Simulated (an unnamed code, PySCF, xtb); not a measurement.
Reaction R1 + R2 → 2 P1, each structure at its B3LYP-D3(BJ)/def2-SVP stationary point, reached from a drawn start (curvature not checked).
R1: H6O7Si2 (SMILES O[Si](O)(O)O[Si](O)(O)O), charge 0, multiplicity 1.
R2: B2H4O5 (SMILES OB(O)OB(O)O), charge 0, multiplicity 1.
P1: BH5O6Si (SMILES OB(O)O[Si](O)(O)O), charge 0, multiplicity 1.

P less R. No zero-point or thermal terms. One arrangement of each flexible species, with no search for the lowest.

Correlated levels freeze the cores. CBS(a, b) extrapolates the correlation energy as X⁻³ and adds the Hartree–Fock energy of set b.

Codes used: unnamed code (Gaussian orbitals); PySCF for the D3/D4 terms; xtb for the GFN methods. All values are computed, each at the level named.

The comparison value is 3.11 kcal/mol (MP2/CBS(cc-pV(T+d)Z, cc-pV(Q+d)Z) + ΔCCSD(T)/cc-pV(T+d)Z). It is a level with limits of its own, not the exact answer.

Question: Order these levels by how close they come to the comparison value for the reaction energy, closest first: GFN2-xTB, PBE-D3(BJ)/def2-TZVPP, B3LYP-D4/def2-TZVPP, HF/cc-pV(Q+d)Z, MP2/cc-pV(D+d)Z. Give each level's value less the comparison value.

Answer: PBE-D3(BJ)/def2-TZVPP (0.15 kcal/mol), B3LYP-D4/def2-TZVPP (0.49 kcal/mol), MP2/cc-pV(D+d)Z (0.89 kcal/mol), HF/cc-pV(Q+d)Z (1.23 kcal/mol), GFN2-xTB (-3.11 kcal/mol)

The unnamed code is a quantum-chemistry and plane-wave program.
